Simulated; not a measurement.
Reactions of AlCl2H3OSi (`[SiH3][O][Al]([Cl])[Cl]`).

Program: an electronic-structure code. Geometries: PBE0-D4/def2-TZVP. ΔE: electronic, gas phase. CCSD(T)/CBS adds triple-zeta CCSD(T) − MP2 to the extrapolated MP2 energy (def2 sets, frozen cores). This one scheme is used for every species. DFT in def2-TZVPP. For Ga outer-core shells are correlated without core-valence functions, which leaves a few kJ/mol of doubt a bond. Scalar relativity is left out up to krypton. One conformer a species, not always the lowest.

| reaction | CCSD(T)/CBS(def2) (eV) |
| --- | --- |
| `[SiH3][O][Al]([Cl])[Cl]` + `[GaH2][CH]1CO1` → `[SiH3][O][Al]([Cl])[GaH2]` + `ClC1CO1` | ? |
| `[SiH3][O][Al]([Cl])[Cl]` + H₂S → `[SH][Al]([Cl])[Cl]` + silanol | ? |
| `[SiH3][O][Al]([Cl])[Cl]` + `[GaH3]` → `[SiH3][O][Al]([Cl])[GaH2]` + HCl | 1.25 |
| `[SiH3][O][Al]([Cl])[Cl]` + `[CH3][Al]([OH])[SiH3]` → `[CH3][Al]([SiH3])[O][SiH3]` + `[OH][Al]([Cl])[Cl]` | -0.01 |
| `[SiH3][O][Al]([Cl])[Cl]` + H₂O → `[OH][Al]([Cl])[O][SiH3]` + HCl | ? |
| `[SiH3][O][Al]([Cl])[Cl]` + `C=CCC=O` → `C=C[CH2][Al]([Cl])[Cl]` + `O=CO[SiH3]` | 1.16 |
| `[SiH3][O][Al]([Cl])[Cl]` → `[OH][Al]([Cl])[Cl]` + `[SiH2]` | 3.56 |
| `[SiH3][O][Al]([Cl])[Cl]` + HCl → aluminium trichloride + silanol | 0.03 |
| `[SiH3][O][Al]([Cl])[Cl]` + `CCB(O)S` → `CCB(S)O[SiH3]` + `[OH][Al]([Cl])[Cl]` | 0.22 |
| `[SiH3][O][Al]([Cl])[Cl]` + `[AlH2][BH]O[SiH3]` → `[AlH2][B]([SiH3])O[SiH3]` + `[OH][Al]([Cl])[Cl]` | 1.26 |

(1) Fill in the missing values. (Best estimate.)

Largest T1 diagnostic: 0.016, for `O=CO[SiH3]`.

Answers

(1) The program gave: `[SiH3][O][Al]([Cl])[Cl]` + `[GaH2][CH]1CO1` → `[SiH3][O][Al]([Cl])[GaH2]` + `ClC1CO1`: +1.68 eV; `[SiH3][O][Al]([Cl])[Cl]` + H₂S → `[SH][Al]([Cl])[Cl]` + silanol: +0.46 eV; `[SiH3][O][Al]([Cl])[Cl]` + H₂O → `[OH][Al]([Cl])[O][SiH3]` + HCl: +0.27 eV.

Wall times of runs on species here (2 to 15 atoms): PBE0-D4/def2-TZVPP single point (23 runs), 0.2 to 8.5 s each on 2 to 4 threads, plus one NVIDIA H100 GPU for one of the runs; PBE0-D4/def2-TZVP vibrational analysis (21 runs), 0.8 s to 5 min each on 2 to 4 threads, plus one NVIDIA H100 GPU for one of the runs. They ran on various AMD EPYC, Arm Neoverse and Intel Xeon processors (where recorded). Some hosts and some GPUs were shared, and the program was a development build.
